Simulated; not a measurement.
All-electron atom: Cf2+ in [Hg] 5f10 6p5.75 7s0.25 (fractional occupations, a model configuration).

All-electron calculation, Dirac Kohn-Sham, PBEsol, spin-unpolarised, spherical densities, finite nucleus; open shells fill j = l - 1/2 first; Fermi nuclear charge, rms radius 5.84 fm (estimated from 0.836 A^(1/3) + 0.57 fm). Program: a radial shooting solver on a logarithmic mesh with Libxc functionals.

Energy parts (eV):
part                       energy
total                  -899798.16
kinetic                1141924.00
electron-nucleus      -2358606.00
Hartree                 331334.64
exchange-correlation    -14450.81

Orbitals (lengths in bohr, moments of r in powers of bohr; <r^-3> diverges for s and p1/2; r(max) is where P^2 peaks; r(90%) holds 90 % of the orbital's charge):
orbital  occ.  eigenvalue (eV)   <1/r>    r(max)  <r^-3>  r(90%)  small-component weight
1s1/2       2        -135079.8   137.7  0.007216       -  0.0231                1.48e-01
2s1/2       2        -25865.76   35.36   0.04399       -  0.0814                3.53e-02
2p1/2       2        -25035.07   35.40   0.03075       -  0.0700                3.55e-02
2p3/2       4        -19771.93   24.53   0.04050   44560  0.0848                2.92e-02
3s1/2       2        -6669.163   12.77    0.1246       -   0.198                1.22e-02
3p1/2       2        -6281.344   12.69    0.1148       -   0.190                1.22e-02
3p3/2       4        -5048.748   9.807    0.1340   11360   0.217                1.03e-02
3d3/2       4        -4433.875   9.712    0.1025    2036   0.193                1.02e-02
3d5/2       6        -4193.301   9.170    0.1075    1506   0.201                9.79e-03
4s1/2       2        -1769.687   5.480    0.2765       -   0.414                4.55e-03
4p1/2       2        -1589.819   5.376    0.2716       -   0.415                4.45e-03
4p3/2       4        -1258.245   4.386    0.3082    3105   0.468                3.73e-03
4d3/2       4        -972.5022   4.212    0.2949   529.6   0.471                3.52e-03
4d5/2       6        -912.9762   4.021    0.3051   380.2   0.486                3.35e-03
4f5/2       6        -536.3796   3.778    0.2556   97.58   0.482                3.01e-03
4f7/2       8        -520.0653   3.706    0.2599   90.51   0.489                2.94e-03
5s1/2       2        -414.0116   2.479    0.5648       -   0.832                1.56e-03
5p1/2       2        -340.5104   2.368    0.5770       -   0.866                1.46e-03
5p3/2       4        -256.1154   1.990    0.6505   785.6   0.981                1.19e-03
5d3/2       4        -148.2167   1.770    0.6917   113.8    1.10                9.73e-04
5d5/2       6        -135.6891   1.693    0.7150   80.16    1.14                9.13e-04
6s1/2       2         -71.0420   1.030     1.191       -    1.86                3.73e-04
6p1/2       2         -49.3926  0.9126     1.292       -    2.10                2.97e-04
6p3/2    3.75         -36.3026  0.7505     1.506   113.5    2.49                2.11e-04
5f5/2       6         -19.9078   1.158    0.8649   10.32    1.88                4.62e-04
5f7/2       4         -18.2786   1.121    0.8835   9.212    1.96                4.36e-04
7s1/2    0.25         -15.6545  0.3836     2.939       -    4.71                5.88e-05
6d3/2       0         -14.1324  0.4930     2.068   7.518    3.91                8.79e-05
6d5/2       0         -13.3338  0.4666     2.177   5.027    4.11                7.86e-05
7p1/2       0         -11.4279  0.3191     3.500       -    5.64                4.13e-05
7p3/2       0          -9.8271  0.2784     4.063   14.95    6.39                3.31e-05

The highest occupied level is 7s1/2 at -15.655 eV. Summed over all electrons, <r^2> = 55.86 bohr^2, which gives a Langevin (diamagnetic) susceptibility term of -44.2 x 10^-6 cm^3/mol. The electron density at the nucleus is 1.026e+07 e/bohr^3. The density falls to 0.001 e/bohr^3 at r = 3.76 bohr.

The calculation behind this needed 0.24 s on one thread (processor not recorded).
